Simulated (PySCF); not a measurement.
Candidate structures and what became of them. [CH2F]+. Multiplicity 1 throughout.

Calculation: PBE0-D3(BJ)/def2-SVP, restricted, density fitting as run in PySCF.

|  | start | first stationary point | final structure | point group | ΔE (kcal/mol) |
|---|---|---|---|---|---|
| A | pyramidal, angles summing to 284° | minimum | same bonds, trigonal planar | C2v | 0.0 |
| B | T-shaped, trans F/H | minimum | same bonds, trigonal planar | C2v | 0.0 |
| C | trigonal planar | minimum | same bonds, trigonal planar | C2v | 0.0 |
| D | T-shaped, trans H/H | minimum | same bonds, trigonal planar | C2v | 0.0 |

ΔE is the electronic energy of the final structure above the lowest one found. Bonds are judged by distance (1.2 times the sum of covalent radii, 1.32 for bridging hydrogen, 1.5 where pieces are held stiffly; atoms across a flat four-ring of two O, N, S or halogen bridges, and doubly bridged s-block atoms, are not joined). A few starts can't show that the lowest structure is among them.
